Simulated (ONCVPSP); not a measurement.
Pseudopotential generation for astatine: ONCV, revPBE, scalar-relativistic.

- Element: At (Z = 85)
- Generator: ONCVPSP 4.0.1
- Type: optimised norm-conserving Vanderbilt (ONCV)
- Functional: revPBE
- Relativity: scalar-relativistic
- Frozen core: [Xe] 4f14 5d10
- Valence charge: 7
- Reference configuration: 6s1.5 6p5.5
- Partial waves: 6s: rc 1.60 bohr, ncon 5, nbas 10, qcut 4.2 1/bohr, 2 projectors, debl 2 Ha; 6p: rc 2.00 bohr, ncon 4, nbas 8, qcut 4.6 1/bohr, 3 projectors, debl 1.4 Ha
- Local potential: polynomial inside 1.60 bohr (lpopt 5, dvloc0 0 Ha)
- Core correction: polynomial model core, fcfact 0.6

All-electron outer shells of the reference configuration (revPBE, scalar-relativistic, ld1.x):

```csv
shell,level (eV),outermost node (bohr),outermost maximum (bohr)
5p,-117.63,0.46,0.82
5d,-40.36,0.49,0.97
6s,-19.78,0.93,1.70
6p,-6.94,1.07,2.16
```

What the tests gave:

```
Cutoffs needed             : 98 Ha and 118 Ha (the cutoffs (Ha) at which the residual kinetic energy of the hardest occupied pseudo-wave falls to 1 and 0.1 mHa per electron)
Ghost test                 : ghosts flagged at negative energy: s at -84.9 eV, p at -103.5 eV; GHOST(+) flagged for p at 262.5 eV, s at 461.3 eV; a true bound ghost makes a file unfit for plane-wave use
Largest excitation error   : -40 meV (all-electron minus pseudo) for 6s2 6p3, out of 4 test configurations
rms error of d²Exc/dni dnj : 8.03 mHa without and 0.22 mHa with the model core
```

Generation and tests took about 7.3 s on one core of a shared server CPU.
